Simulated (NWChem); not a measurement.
```
               SMILES   formula  geometry optimised at
-  ------------------  --------  ---------------------
A  [InH]([CH3])[CH]=C    C3H7In          PBE0/def2-SVP
B      [Te](OC)[SiH3]  CH6OSiTe          PBE0/def2-SVP
C            ClB(OC)O  CH4BClO2          PBE0/def2-SVP
D       C(=C=C)(CCl)F   C4H4ClF          PBE0/def2-SVP
```

Task: Rank by dipole moment, lowest first, as NWChem gives it at M06-L/def2-SVP; def2 core potentials past Kr. Flexible species stand in one conformer each, which need not be the lowest.

Result: A (0.57 D), B (1.31 D), C (2.06 D), D (2.73 D)
